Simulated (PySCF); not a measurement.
Intended: C2H3BClNO2 (SMILES COB(Cl)N=C=O), singlet, at a GFN2-xTB geometry, PySCF with PBE0/6-31G.

Input for PySCF:
```python
from pyscf import gto, scf, dft

mol = gto.Mole()
mol.atom = '''
    B    -0.277894   -0.452757   -0.034767
    Cl   -0.759505   -1.039558    1.521672
    N     0.474313    0.751684   -0.125159
    C     1.033410    1.707828    0.315866
    O     1.600274    2.660625    0.625402
    O    -0.638822   -1.165212   -1.091043
    C    -0.345737   -0.858788   -2.438530
    H     0.236827   -1.681994   -2.855120
    H    -1.289551   -0.774124   -2.979315
    H     0.215934    0.073063   -2.522938
'''
mol.basis = '6-31g'
mol.charge = 0
mol.spin = 0
mol.verbose = 4
mol.build()

mf = dft.RKS(mol)
mf.xc = '25*HF + 0.75*PBE, PBE'
mf.kernel()
```

What the program printed (banner, timings and long lists left out):

```
PySCF version 2.14.0

[INPUT] verbose = 4
[INPUT] num. atoms = 10
[INPUT] num. electrons = 60
[INPUT] charge = 0
[INPUT] spin (= nelec alpha-beta = 2S) = 0
[INPUT] symmetry False subgroup None
[INPUT] Mole.unit = angstrom
[INPUT] Symbol           X                Y                Z      unit          X                Y                Z       unit  Magmom
[...]
nuclear repulsion = 316.994149918237
number of shells = 43
number of NR pGTOs = 190
number of NR cGTOs = 73
basis = 6-31g
ecp = {}

******** <class 'pyscf.dft.rks.RKS'> ********
method = RKS
initial guess = minao
damping factor = 0
level_shift factor = 0
DIIS = <class 'pyscf.scf.diis.CDIIS'>
diis_start_cycle = 1
diis_space = 8
diis_damp = 0
SCF conv_tol = 1e-09
SCF conv_tol_grad = None
SCF max_cycles = 50
direct_scf = True
direct_scf_tol = 1e-13
XC library pyscf.dft.libxc version 7.1.2
    S. Lehtola, C. Steigemann, M. J. T. Oliveira, and M. A. L. Marques,  SoftwareX 7, 1–5 (2018)
XC functionals = 25*HF + 0.75*PBE, PBE
    J. P. Perdew, K. Burke, and M. Ernzerhof,  Phys. Rev. Lett. 77, 3865 (1996)
    J. P. Perdew, K. Burke, and M. Ernzerhof,  Phys. Rev. Lett. 78, 1396 (1997)
    J. P. Perdew, K. Burke, and M. Ernzerhof,  Phys. Rev. Lett. 77, 3865 (1996)
    J. P. Perdew, K. Burke, and M. Ernzerhof,  Phys. Rev. Lett. 78, 1396 (1997)
radial grids:
    Treutler-Ahlrichs [JCP 102, 346 (1995); DOI:10.1063/1.469408] (M4) radial grids

becke partition: Becke, JCP 88, 2547 (1988); DOI:10.1063/1.454033
pruning grids: <function nwchem_prune>
grids dens level: 3
symmetrized grids: False
atomic radii adjust function: <function treutler_atomic_radii_adjust>
small_rho_cutoff = 0
Set gradient conv threshold to 3.16228e-05
Initial guess from minao.
tot grids = 132656
init E= -2411.48599844338
[...]
cycle= 1 E= -2545.05163100649  delta_E= -134  |g|= 47.5  |ddm|= 6.96
[...]
cycle= 2 E= -2618.19197837999  delta_E= -73.1  |g|= 32.4  |ddm|= 5.75
[...]
cycle= 3 E= -2657.41330388578  delta_E= -39.2  |g|= 13.5  |ddm|= 10.9
[...]
cycle= 4 E= -2664.60722277997  delta_E= -7.19  |g|= 7.27  |ddm|= 5.04
[...]
cycle= 5 E= -2666.71380245398  delta_E= -2.11  |g|= 1.74  |ddm|= 3.56
[...]
cycle= 6 E= -2666.7807591277  delta_E= -0.067  |g|= 0.992  |ddm|= 1.17
[...]
cycle= 7 E= -2666.83891049993  delta_E= -0.0582  |g|= 0.728  |ddm|= 0.471
[...]
cycle= 8 E= -2666.87016754027  delta_E= -0.0313  |g|= 0.548  |ddm|= 0.212
[...]
cycle= 9 E= -2666.92169606741  delta_E= -0.0515  |g|= 0.375  |ddm|= 0.896
[...]
cycle= 10 E= -2666.92445458728  delta_E= -0.00276  |g|= 0.219  |ddm|= 0.319
[...]
cycle= 11 E= -2666.92834312148  delta_E= -0.00389  |g|= 0.194  |ddm|= 0.0937
[...]
cycle= 12 E= -2666.92698049426  delta_E= 0.00136  |g|= 0.192  |ddm|= 0.0625
[...]
cycle= 13 E= -2666.89361094236  delta_E= 0.0334  |g|= 0.208  |ddm|= 0.77
[...]
cycle= 14 E= -2666.89494326294  delta_E= -0.00133  |g|= 0.124  |ddm|= 0.434
[...]
cycle= 15 E= -2666.89669607543  delta_E= -0.00175  |g|= 0.0159  |ddm|= 0.126
[...]
cycle= 16 E= -2666.89658922481  delta_E= 0.000107  |g|= 0.00715  |ddm|= 0.0619
[...]
cycle= 17 E= -2666.89659346061  delta_E= -4.24e-06  |g|= 0.00192  |ddm|= 0.0086
[...]
cycle= 18 E= -2666.8965934705  delta_E= -9.89e-09  |g|= 0.00101  |ddm|= 0.00367
[...]
cycle= 19 E= -2666.89659354288  delta_E= -7.24e-08  |g|= 0.000784  |ddm|= 0.000895
[...]
cycle= 20 E= -2666.89659356947  delta_E= -2.66e-08  |g|= 0.000783  |ddm|= 0.000209
[...]
cycle= 21 E= -2666.89659346646  delta_E= 1.03e-07  |g|= 0.000725  |ddm|= 0.00073
[...]
cycle= 22 E= -2666.89659309971  delta_E= 3.67e-07  |g|= 0.000302  |ddm|= 0.00245
[...]
cycle= 23 E= -2666.89659305339  delta_E= 4.63e-08  |g|= 9.59e-05  |ddm|= 0.000994
[...]
cycle= 24 E= -2666.89659304986  delta_E= 3.53e-09  |g|= 2.32e-05  |ddm|= 0.000283
[...]
cycle= 25 E= -2666.89659304974  delta_E= 1.24e-10  |g|= 1.68e-05  |ddm|= 2.39e-05
[...]
Extra cycle  E= -2666.89659304975  delta_E= -1.36e-11  |g|= 1.63e-05  |ddm|= 2.76e-06
converged SCF energy = -2666.89659304975
```

Question: What went wrong, and how is it mended?

Answer: Exact exchange was typed in per cent. The run ends without an error, but with the wrong result: -2666.89659 Eh against -767.74557 Eh for the correct input (-1899.15 Eh). Signs: functional in use 25*HF + 0.75*PBE, PBE in place of pbe0. Mend: '0.25*HF + 0.75*PBE, PBE'.
```diff
 mf = dft.RKS(mol)
-mf.xc = '25*HF + 0.75*PBE, PBE'
+mf.xc = 'pbe0'
 mf.kernel()
```
